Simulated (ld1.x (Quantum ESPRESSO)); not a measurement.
## Logarithmic derivatives: radium, PAW

radium (Ra), PAW, made with ld1.x (Quantum ESPRESSO) 7.5 (PBEsol, scalar-relativistic). Core [Xe] 4f14 5d10 6s2, reference 6p6 6d0 7s0 7p0 (charge +2). Waves: 7s (bound, empty): rcut 2.85, rcutus 3.65 bohr; 7s channel at 0.5 Ry: rcut 2.85, rcutus 3.65 bohr; 6p (bound): rcut 2.65, rcutus 3.35 bohr; 7p (bound, empty): rcut 2.65, rcutus 3.35 bohr; 6d (bound, empty): rcut 2.00, rcutus 2.55 bohr; 6d channel at -0.1 Ry: rcut 2.00, rcutus 2.55 bohr. Local part: all-electron potential smoothed inside 2.15 bohr (lloc = -1). Core correction: Bessel-smoothed model core inside 1.90 bohr. Augmentation charge: BESSEL, radius 1.75 bohr.

The phase is arctan(r·u′/u) with u = r·R(r), unwrapped; energies in Ry, scanned from -4 to 5 Ry. A pole is an energy at which the radial function vanishes at the test radius. The pseudo phase is shifted by a multiple of π to meet the all-electron one at the reference energy, and phase errors are pseudo minus all-electron; the curves can meet again beyond the range given. Levels narrower than the energy grid can be missing from the lists of poles.

**Question.** For each channel, where are the poles, and over which energies does the pseudopotential scatter like the atom?

**Answer.**

```csv
channel,radius (bohr),reference energy (Ry),"poles, all-electron","poles, pseudo",unbroken range about the reference energy with phases within 0.05 rad,phase error 1 Ry above the reference energy (rad)
s,3.97,-0.92,"-3.46, 0.12, 4.53","0.11, 4.85",-3.4 to 1.8,-0.002
p,3.97,-0.62,"-2.05, 1.15","-2.05, 1.01",below 1.7,-0.013
d,3.97,-0.85,"-0.45, 2.84","-0.45, 2.77",below 3.9,-0.000
```

The ghost test of this file was not conclusive. Its overlap operator is not positive definite in a basis up to 400 Ry (lowest eigenvalue s -0.05, p -0.09), so the file is unfit for use: the generalised eigenproblem breaks down once the basis is large enough, and its test numbers describe a broken file.

Phases in the d channel:

```csv
E (Ry),all-electron,pseudo
-4.00,1.428,1.428
-3.52,1.415,1.415
-3.04,1.397,1.397
-2.56,1.372,1.372
-2.08,1.331,1.331
-1.60,1.239,1.239
-1.12,0.741,0.740
-0.64,-1.441,-1.441
-0.16,-1.684,-1.684
0.32,-1.854,-1.854
0.80,-2.390,-2.394
1.28,-4.169,-4.176
1.76,-4.532,-4.536
2.24,-4.641,-4.645
2.72,-4.700,-4.706
3.20,-4.746,-4.757
3.68,-4.793,-4.819
4.16,-4.861,-4.955
4.64,-5.013,-6.336
```

The run behind this took 1 s on one thread (processor not recorded).
